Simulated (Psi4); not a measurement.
C$_{2}$H$_{8}$AlFO, singlet, geometry from GFN2-xTB (such geometries of metal compounds can be far from the true shape), atoms displaced at random by about 0.03 Å a coordinate; PBE/6-31G, gradient (Psi4).

Input for Psi4:
```
memory 2 GB

molecule mol {
0 1
Al    0.149521    0.194067    0.016860
F     1.093556   -0.666324   -1.127954
C     0.775663   -0.026363    1.939880
H     1.151221   -0.979706    2.180564
H    -0.089249    0.213215    2.639357
H     1.611629    0.719106    2.166875
C    -0.773365    1.806056   -0.631581
H    -1.621803    2.077056   -0.009933
H    -1.107411    1.652261   -1.739789
H    -0.147158    2.678775   -0.625255
O    -1.199092   -1.254334   -0.140855
H    -2.024988   -1.439668    0.201614
H    -0.794581   -1.886840   -0.798178
symmetry c1
no_reorient
no_com
}

set {
  basis 6-31g
  reference rks
}

gradient('pbe')
print_variables()
```

Problem. Predict the main parts of the log of this Psi4 run.

Solution. 
```
gradient() will perform analytic gradient computation.

   => Loading Basis Set <=

    Name: 6-31G
    Role: ORBITAL
    Keyword: BASIS

         ---------------------------------------------------------
                                   SCF
               by Justin Turney, Rob Parrish, Andy Simmonett
                          and Daniel G. A. Smith
                              RKS Reference
         ---------------------------------------------------------

  ==> Geometry <==

    Molecular point group: c1
    Full point group: C1

    Geometry (in Angstrom), charge = 0, multiplicity = 1:

       Center              X                  Y                   Z               Mass
    ------------   -----------------  -----------------  -----------------  -----------------
         AL           0.149521000000     0.194067000000     0.016860000000    26.981538530000
         F            1.093556000000    -0.666324000000    -1.127954000000    18.998403162730
         C            0.775663000000    -0.026363000000     1.939880000000    12.000000000000
         H            1.151221000000    -0.979706000000     2.180564000000     1.007825032230
         H           -0.089249000000     0.213215000000     2.639357000000     1.007825032230
         H            1.611629000000     0.719106000000     2.166875000000     1.007825032230
         C           -0.773365000000     1.806056000000    -0.631581000000    12.000000000000
         H           -1.621803000000     2.077056000000    -0.009933000000     1.007825032230
         H           -1.107411000000     1.652261000000    -1.739789000000     1.007825032230
         H           -0.147158000000     2.678775000000    -0.625255000000     1.007825032230
         O           -1.199092000000    -1.254334000000    -0.140855000000    15.994914619570
         H           -2.024988000000    -1.439668000000     0.201614000000     1.007825032230
         H           -0.794581000000    -1.886840000000    -0.798178000000     1.007825032230

  Running in c1 symmetry.

  Rotational constants: A =      0.10417  B =      0.09975  C =      0.08569 [cm^-1]
  Rotational constants: A =   3122.81760  B =   2990.54556  C =   2568.86662 [MHz]
  Nuclear repulsion =  238.543052831605962

  Charge       = 0
  Multiplicity = 1
  Electrons    = 50
  Nalpha       = 25
  Nbeta        = 25

  ==> Algorithm <==

  SCF Algorithm Type is DF.
  DIIS enabled.
  MOM disabled.
  Fractional occupation disabled.
  Guess Type is SAD.
  Energy threshold   = 1.00e-08
  Density threshold  = 1.00e-08
  Integral threshold = 1.00e-12

  ==> Primary Basis <==

  Basis Set: 6-31G
    Blend: 6-31G
    Number of shells: 43
    Number of basis functions: 65
    Number of Cartesian functions: 65
    Spherical Harmonics?: false
    Max angular momentum: 1

  ==> DFT Potential <==

   => LibXC <=

    Version 7.1.2
    S. Lehtola, C. Steigemann, M. J. T. Oliveira, and M. A. L. Marques,  SoftwareX 7, 1–5 (2018) (10.1016/j.softx.2017.11.002)

   => Composite Functional: PBE <=

    PBE GGA Exchange-Correlation Functional

    J.P. Perdew et. al., Phys. Rev. Lett., 77(18), 3865-3868, 1996

    Deriv               =              1
    GGA                 =           TRUE
    Meta                =          FALSE

    Exchange Hybrid     =          FALSE
    MP2 Hybrid          =          FALSE

   => Exchange Functionals <=

    1.0000     XC_GGA_X_PBE

   => Correlation Functionals <=

    1.0000     XC_GGA_C_PBE

   => LibXC Density Thresholds  <==

    XC_GGA_C_PBE:  1.00E-12
    XC_GGA_X_PBE:  1.00E-15

   => Molecular Quadrature <=

    Radial Scheme          =       TREUTLER
    Pruning Scheme         =           NONE
    Nuclear Scheme         =       TREUTLER

    Blocking Scheme        =         OCTREE
    BS radius alpha        =              1
    Pruning alpha          =              1
    Radial Points          =             75
    Spherical Points       =            302
    Total Points           =         280385
    Total Blocks           =           2119
    Max Points             =            256
    Max Functions          =             63
    Weights Tolerance      =       1.00E-15

   => Loading Basis Set <=

    Name: (6-31G AUX)
    Role: JKFIT
    Keyword: DF_BASIS_SCF

  ==> Integral Setup <==

  SCF_SUBTYPE=INCORE selected. In-core MEM_DF algorithm will be used.
  Using in-core AOs.

  ==> MemDFJK: Density-Fitted J/K Matrices <==

    J tasked:                   Yes
    K tasked:                    No
    wK tasked:                   No
    Algorithm:                 Core
    Schwarz Cutoff:           1E-12
    Mask sparsity (%):       1.3728
    Fitting Condition:        1E-10

   => Auxiliary Basis Set <=

  Basis Set: (6-31G AUX)
    Blend: CC-PVDZ-JKFIT
    Number of shells: 204
    Number of basis functions: 654
    Number of Cartesian functions: 654
    Spherical Harmonics?: false
    Max angular momentum: 3

  Minimum eigenvalue in the overlap matrix is 1.9941880568E-02.
  Reciprocal condition number of the overlap matrix is 4.2334005284E-03.
    Using symmetric orthogonalization.

  ==> Pre-Iterations <==

  SCF Guess: Superposition of Atomic Densities via on-the-fly atomic UHF (no occupation information).

   -------------------------
    Irrep   Nso     Nmo
   -------------------------
     A         65      65
   -------------------------
    Total      65      65
   -------------------------

  ==> Iterations <==

                           Total Energy        Delta E     RMS |[F,P]|

   @DF-RKS iter SAD:  -497.16191316307959   -4.97162e+02   0.00000e+00
   @DF-RKS iter   1:  -497.34550284337541   -1.83590e-01   1.94659e-02 ADIIS/DIIS
   @DF-RKS iter   2:  -496.35648975948828    9.89013e-01   2.79544e-02 ADIIS/DIIS
   @DF-RKS iter   3:  -498.07863365805298   -1.72214e+00   3.24929e-03 ADIIS/DIIS
   @DF-RKS iter   4:  -498.08771117362539   -9.07752e-03   2.29338e-03 ADIIS/DIIS
   @DF-RKS iter   5:  -498.09710730676807   -9.39613e-03   3.10007e-04 ADIIS/DIIS
[...]
  @DF-RKS Final Energy:  -498.09727150008240
    Total Energy =                       -498.0972715000823996
[...]
     Multipole            Electronic (a.u.)      Nuclear  (a.u.)        Total (a.u.)
 ------------------------------------------------------------------------------------

 L = 1.  Multiply by 2.5417464519 to convert [e a0] to [Debye]
 Dipole X            :         -0.1252766           -1.5410924           -1.6663690
 Dipole Y            :         -1.3475202            0.3848238           -0.9626964
 Dipole Z            :         -1.3229370            1.5227470            0.1998100
 Magnitude           :                                                    1.9348111

 ------------------------------------------------------------------------------------

         ------------------------------------------------------------
                                   SCF GRAD
                          Rob Parrish, Justin Turney,
                       Andy Simmonett, and Alex Sokolov
         ------------------------------------------------------------

  ==> Geometry <==

    Molecular point group: c1
    Full point group: C1

    Geometry (in Angstrom), charge = 0, multiplicity = 1:

       Center              X                  Y                   Z               Mass
    ------------   -----------------  -----------------  -----------------  -----------------
         AL           0.149521000000     0.194067000000     0.016860000000    26.981538530000
         F            1.093556000000    -0.666324000000    -1.127954000000    18.998403162730
         C            0.775663000000    -0.026363000000     1.939880000000    12.000000000000
         H            1.151221000000    -0.979706000000     2.180564000000     1.007825032230
         H           -0.089249000000     0.213215000000     2.639357000000     1.007825032230
         H            1.611629000000     0.719106000000     2.166875000000     1.007825032230
         C           -0.773365000000     1.806056000000    -0.631581000000    12.000000000000
         H           -1.621803000000     2.077056000000    -0.009933000000     1.007825032230
         H           -1.107411000000     1.652261000000    -1.739789000000     1.007825032230
         H           -0.147158000000     2.678775000000    -0.625255000000     1.007825032230
         O           -1.199092000000    -1.254334000000    -0.140855000000    15.994914619570
         H           -2.024988000000    -1.439668000000     0.201614000000     1.007825032230
         H           -0.794581000000    -1.886840000000    -0.798178000000     1.007825032230

  Nuclear repulsion =  238.543052831605962

  ==> Basis Set <==

  Basis Set: 6-31G
    Blend: 6-31G
    Number of shells: 43
    Number of basis functions: 65
    Number of Cartesian functions: 65
    Spherical Harmonics?: false
    Max angular momentum: 1

  ==> DFJKGrad: Density-Fitted SCF Gradients <==

    Gradient:                    1
    J tasked:                  Yes
    K tasked:                   No
    wK tasked:                  No
    Integrals threads:           1
    Schwarz Cutoff:          1E-12
    Fitting Condition:       1E-10

   => Auxiliary Basis Set <=

  Basis Set: (6-31G AUX)
    Blend: CC-PVDZ-JKFIT
    Number of shells: 204
    Number of basis functions: 654
    Number of Cartesian functions: 654
    Spherical Harmonics?: false
    Max angular momentum: 3

  ==> DFT Potential <==

   => LibXC <=

    Version 7.1.2
    S. Lehtola, C. Steigemann, M. J. T. Oliveira, and M. A. L. Marques,  SoftwareX 7, 1–5 (2018) (10.1016/j.softx.2017.11.002)

   => Composite Functional: PBE <=

    PBE GGA Exchange-Correlation Functional

    J.P. Perdew et. al., Phys. Rev. Lett., 77(18), 3865-3868, 1996

    Deriv               =              1
    GGA                 =           TRUE
    Meta                =          FALSE

    Exchange Hybrid     =          FALSE
    MP2 Hybrid          =          FALSE

   => Exchange Functionals <=

    1.0000     XC_GGA_X_PBE

   => Correlation Functionals <=

    1.0000     XC_GGA_C_PBE

   => LibXC Density Thresholds  <==

    XC_GGA_C_PBE:  1.00E-12
    XC_GGA_X_PBE:  1.00E-15

   => Molecular Quadrature <=

    Radial Scheme          =       TREUTLER
    Pruning Scheme         =           NONE
    Nuclear Scheme         =       TREUTLER

    Blocking Scheme        =         OCTREE
    BS radius alpha        =              1
    Pruning alpha          =              1
    Radial Points          =             75
    Spherical Points       =            302
    Total Points           =         280385
    Total Blocks           =           2119
    Max Points             =            256
    Max Functions          =             63
    Weights Tolerance      =       1.00E-15

  -Total Gradient:
     Atom            X                  Y                   Z
    ------   -----------------  -----------------  -----------------
       1        0.004291820475    -0.011329507442    -0.034672537824
       2       -0.009503829038     0.014340409775     0.017433195323
       3        0.013527142347    -0.053947576157     0.004728925003
       4       -0.011323115861     0.035078939090    -0.006163083334
       5       -0.014227139214     0.002921925068     0.008943467229
       6        0.015972742622     0.011415362318     0.003013257049
       7        0.008602695650     0.016797300584     0.035320829557
       8        0.014324081444     0.000768357538    -0.003875257737
       9       -0.005294850220    -0.004855330415    -0.031609748332
      10       -0.016142975552    -0.015923171894     0.001899044177
      11       -0.075178034625    -0.007803262853     0.039718267155
      12        0.065510726422     0.017160633152    -0.025756084182
      13        0.009394538937    -0.004382045376    -0.008698268422

  Variable Map:
  ----------------------------------------------------------------------------
[...]
  Array Variable Map:
  ----------------------------------------------------------------------------
[...]
[...]
```
